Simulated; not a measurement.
Program: an electronic-structure code.

Input file:

```yaml
crystal:
  periodic: [false, false, false]
  atoms:
    - { symbol: Si, position_ang: [0.30106, 0.007016, -0.042685] }
    - { symbol: Cl, position_ang: [0.489536, -0.081099, 1.978924] }
    - { symbol: O, position_ang: [1.755215, -0.085783, -0.744988] }
    - { symbol: H, position_ang: [2.328811, -0.830347, -0.589724] }
    - { symbol: F, position_ang: [-0.315694, 1.374844, -0.532311] }
    - { symbol: F, position_ang: [-0.57871, -1.235253, -0.525359] }
    - { symbol: O, position_ang: [-2.487311, 0.104706, 0.869701] }
    - { symbol: H, position_ang: [-2.68114, -0.716019, 0.419782] }
    - { symbol: H, position_ang: [-2.483167, -0.119865, 1.798459] }
basis:
  gaussian: { orbitals: def2-SVP }
hamiltonian:
  xc: { name: BHLYP }
  dispersion: d4
neb:
  order_check: false
  images: 5
  f_tol: 0.03
  max_iterations: 8
  spring: -5.0
  final_atoms:
    - { symbol: Si, position_ang: [-0.42671793, -0.14478931, -0.72417161] }
    - { symbol: Cl, position_ang: [0.38136085, -0.1379014, 2.98099017] }
    - { symbol: O, position_ang: [1.05595723, -0.42940228, -0.18781076] }
    - { symbol: H, position_ang: [1.26984439, -0.29764628, 0.73750543] }
    - { symbol: F, position_ang: [-0.6054215, 1.31923455, -1.32599325] }
    - { symbol: F, position_ang: [-0.76357533, -1.13348831, -1.92045032] }
    - { symbol: O, position_ang: [-1.50397463, -0.33060821, 0.49689458] }
    - { symbol: H, position_ang: [-2.42547932, -0.12527275, 0.35335516] }
    - { symbol: H, position_ang: [-0.65339376, -0.301926, 2.22147962] }
  initial_path:
    images:
      - { positions_ang: [[0.30106, 0.007016, -0.042685], [0.489536, -0.081099, 1.978924], [1.755215, -0.085783, -0.744988], [2.328811, -0.830347, -0.589724], [-0.315694, 1.374844, -0.532311], [-0.57871, -1.235253, -0.525359], [-2.487311, 0.104706, 0.869701], [-2.68114, -0.716019, 0.419782], [-2.483167, -0.119865, 1.798459]] }
      - { positions_ang: [[0.20187721, 0.00572611, -0.02615354], [0.3174785, -0.06200803, 2.14814247], [1.70160831, -0.05414249, -0.67437791], [2.18996097, -0.86744943, -0.61193292], [-0.4567935, 1.35198661, -0.52737863], [-0.63207327, -1.25296023, -0.53215087], [-2.28585361, 0.0686258, 0.78256202], [-2.59442892, -0.68633011, 0.28771632], [-2.11317569, -0.08524823, 1.78537206]] }
      - { positions_ang: [[0.10269443, 0.00443622, -0.00962209], [0.145421, -0.04291705, 2.31736095], [1.64800162, -0.02250199, -0.60376782], [2.05111094, -0.90455185, -0.63414185], [-0.59789299, 1.32912922, -0.52244627], [-0.68543654, -1.27066746, -0.53894274], [-2.08439621, 0.03254559, 0.69542304], [-2.50771785, -0.65664122, 0.15565065], [-1.74318438, -0.05063146, 1.77228512]] }
      - { positions_ang: [[0.00351164, 0.00314633, 0.00690937], [-0.0266365, -0.02382608, 2.48657942], [1.59439492, 0.00913852, -0.53315772], [1.91226091, -0.94165428, -0.65635077], [-0.73899249, 1.30627184, -0.5175139], [-0.73879981, -1.28837469, -0.54573462], [-1.88293882, -0.00353461, 0.60828406], [-2.42100677, -0.62695233, 0.02358497], [-1.37319307, -0.0160147, 1.75919818]] }
      - { positions_ang: [[-0.13989822, -0.04616555, -0.23678429], [0.10936261, -0.06185119, 2.65138301], [1.41491569, -0.13704175, -0.41804207], [1.69812207, -0.72698495, -0.19173204], [-0.69446883, 1.31059274, -0.78700702], [-0.74705832, -1.2367459, -1.00397319], [-1.75661742, -0.11255915, 0.57115424], [-2.42249762, -0.4597258, 0.13350837], [-1.13325997, -0.11131847, 1.91329199]] }
      - { positions_ang: [[-0.28330807, -0.09547743, -0.48047795], [0.24536173, -0.0998763, 2.81618659], [1.23543646, -0.28322202, -0.30292642], [1.48398323, -0.51231561, 0.27288669], [-0.64994516, 1.31491365, -1.05650014], [-0.75531683, -1.1851171, -1.46221176], [-1.63029603, -0.22158368, 0.53402441], [-2.42398847, -0.29249927, 0.24343176], [-0.89332686, -0.20662223, 2.06738581]] }
      - { positions_ang: [[-0.42671793, -0.14478931, -0.72417161], [0.38136085, -0.1379014, 2.98099017], [1.05595723, -0.42940228, -0.18781076], [1.26984439, -0.29764628, 0.73750543], [-0.6054215, 1.31923455, -1.32599325], [-0.76357533, -1.13348831, -1.92045032], [-1.50397463, -0.33060821, 0.49689458], [-2.42547932, -0.12527275, 0.35335516], [-0.65339376, -0.301926, 2.22147962]] }
```

Command:

```bash
$ dft run input.yaml --threads 2 --pin off --max-ram 3072MiB --backend cpu --events-out ev --progress --plain --runs-dir out
```

Problem. What does the program answer?

Solution. The input was rejected before any iteration.

```
Error: invalid value for `neb.spring`: must be finite and > 0; got -5 eV/Å²
```

The BHLYP-D4/def2-SVP path search behind this (9 atoms in its input) lasted 0.02 s of wall time on 2 threads of Arm Neoverse V2. The host was shared, so the time is rough. The program was a development build.
